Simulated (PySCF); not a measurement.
Geometry (Å), X unknown:
| atom | x | y | z |
| --- | --- | --- | --- |
| C1 | -1.90 | 0.04 | -0.69 |
| C2 | -0.92 | -0.27 | -0.05 |
| C3 | 0.27 | -0.62 | 0.69 |
| X4 | 1.88 | 0.48 | 0.28 |
| H5 | -2.78 | 0.31 | -1.25 |
| H6 | 0.09 | -0.52 | 1.78 |
| H7 | 0.55 | -1.67 | 0.51 |
| H8 | 1.71 | 0.41 | -1.23 |
| H9 | 1.15 | 1.81 | 0.36 |

Total charge 0, multiplicity 1, PBE0-D3(BJ)/def2-SVP geometry.

GIAO shieldings of the other atoms, PBE0, dyall-v2z on X and pcJ-1 elsewhere, two-component X2C with screened spin–orbit coupling, gas phase (PySCF).

```tsv
atoms	spin-free (ppm)	with spin–orbit (ppm)
C1	108.0	109.1
C2	96.4	97.0
C3	176.4	182.5
H5	29.08	29.14
H6/H7	29.46	29.40
H8/H9	27.67	28.51
```

The difference holds spin–orbit coupling.

Question: What is X, and roughly what is its own shielding with spin–orbit coupling?

Answer: X is arsenic (As); σ = 1799 ppm at X4. The compound is SMILES C#CC[AsH2], C3H5As.

Timing: of two timed runs behind this (PBE0/pcJ-1 As:dyall-v2z NMR shielding; inputs of 9 atoms), the shorter took 26 s of wall time and the longer 78 s, on one thread of Intel Xeon Platinum 8488C. The hosts were shared with other jobs, which can slow a run.
